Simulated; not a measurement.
`CCB(Cl)Cl` + NH₃ → `NB(Cl)Cl` + `CC` at 600 K and 1 bar (ligand exchange at a B–C bond).

Computed with an electronic-structure code on PBE0-D4/def2-TZVP structures; ΔE is electronic, products minus reactants. CCSD(T)/CBS is the MP2 limit (def2-TZVPP, def2-QZVPP) plus CCSD(T) − MP2 in def2-TZVPP, frozen cores. This one scheme is used for every species. Each species was taken in one conformer, which may not be the lowest.

```tsv
species	CCSD(T)/CBS energy (Eh)	H − E (kJ/mol)	S (J/(mol·K))
`CCB(Cl)Cl`	-1023.56139	245.0	428.6
NH₃	-56.50880	112.4	219.5
`NB(Cl)Cl`	-1000.39362	129.9	352.8
`CC`	-79.71954	228.8	274.9
```

H − E and S are ideal-gas, rigid-rotor, harmonic terms from PBE0-D4/def2-TZVP, for one conformer and one mirror image of each species. 1 Eh = 2625.50 kJ/mol, R = 8.31446 J/(mol·K).

Problem. By hand: ΔE, ΔH, ΔS and ΔG.

Solution. ΔE = (-1000.39362) + (-79.71954) − (-1023.56139) − (-56.50880) = -0.04297 Eh = -112.8 kJ/mol. Δ(H − E) = 129.9 + 228.8 − 245.0 − 112.4 = 1.3, so ΔH = -111.5 kJ/mol. ΔS = 352.8 + 274.9 − 428.6 − 219.5 = -20.4 J/(mol·K). ΔG = -111.5 − 600 × (-20.4)/1000 = -99.3 kJ/mol.

Problem. By hand: the equilibrium constant, and the temperature at which ΔG would vanish if ΔH and ΔS stayed fixed.

Solution. log₁₀ K = −ΔG/(RT ln 10) = 8.6. ΔG = 0 at ΔH/ΔS = 5466 K, far beyond where these terms or the molecules hold.

ΔH outweighs TΔS. A doubt of 5 kJ/mol in ΔE shifts log₁₀ K by 0.4 here. Other conformers and mirror images would add mixing entropy, several J/(mol·K) or more a flexible species. Modes under 60 cm⁻¹, often nearly free rotors, make the harmonic entropy too high. These are equilibria of isolated gas molecules and say nothing of rates. Largest T1 diagnostic: 0.010 (customary marks: 0.02 for closed shells, 0.045 for open ones).

Wall-clock times of runs on species here (4 to 10 atoms): PBE0-D4/def2-TZVPP single point (4 runs), 0.46 to 3.3 s each on 2 to 4 threads; CCSD(T)/def2-TZVPP single point (4 runs), 1.6 s to 2.3 min each on 2 to 4 threads, plus one NVIDIA H100 GPU for one of the runs; PBE0-D4/def2-TZVP relaxation (4 runs), 2.4 to 32 s each on 2 to 4 threads; PBE0-D4/def2-TZVP vibrational analysis (4 runs), 7.5 s to 2.4 min each on 2 to 4 threads. They ran on AMD EPYC 7R13 or Arm Neoverse V1 (where recorded). Some hosts and some GPUs were shared, so the times are rough. The program was a development build.
